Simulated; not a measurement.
Reactions of CH7FGeSi, SMILES `[F][GeH2][CH2][SiH3]`.

Isolated molecules relaxed with PBE0-D4/def2-TZVP; ΔE leaves out vibrations. CCSD(T)/CBS adds triple-zeta CCSD(T) − MP2 to the extrapolated MP2 energy (def2 sets, frozen cores). This one scheme is used for every species. def2 core potentials past Kr. For Ge, In, Te outer-core shells are correlated without core-valence functions, which leaves a few kJ/mol of doubt a bond. Scalar relativity is left out up to krypton. Each species was taken in one conformer, which may not be the lowest.

(1) Order these by ΔE at CCSD(T)/CBS, lowest first. (An estimate is asked.)
A. `[F][GeH2][CH2][SiH3]` + `N=CCCl` → `N=CC[SiH3]` + `[F][GeH2][CH2]Cl`
B. `[F][GeH2][CH2][SiH3]` + `[CH3][Zn][TeH]` → `[CH3][Zn][Te][GeH2][F]` + `C[SiH3]`
C. `[F][GeH2][CH2][SiH3]` + `[F][Zn][Cl]` → `[F][GeH2][Cl]` + `[F][Zn][CH2][SiH3]`
D. `[F][GeH2][CH2][SiH3]` + `FB[O][InH2]` → `[F][GeH2][InH2]` + `FBOC[SiH3]`
E. `[F][GeH2][CH2][SiH3]` + `C=CC[SiH3]` → `C=C([SiH3])C[SiH3]` + `[CH3][GeH2][F]`
F. `[F][GeH2][CH2][SiH3]` + HCl → `[F][GeH2][CH2]Cl` + SiH₄
G. `[F][GeH2][CH2][SiH3]` + `OC(O)=S` → `OC(=S)OC[SiH3]` + `[F][GeH3]`
H. `[F][GeH2][CH2][SiH3]` + `N1[SiH2]P1` → `[SiH3]N1[SiH2]P1` + `[CH3][GeH2][F]`

Largest T1 diagnostic: 0.016, for `OC(O)=S`.

Answers

(1) B (-0.91 eV), H (-0.74 eV), E (+0.05 eV), A (+0.27 eV), C (+0.50 eV), F (+0.88 eV), G (+1.13 eV), D (+1.44 eV).

Wall-clock times of runs on species here: PBE0-D4/def2-TZVP vibrational analysis (18 runs), 1.5 s to 4.7 min each. They ran on 2 to 4 threads of various AMD EPYC, Arm Neoverse and Intel Xeon processors (where recorded), plus one NVIDIA H100 GPU for one of the runs. Some shared hosts and GPUs; development build.
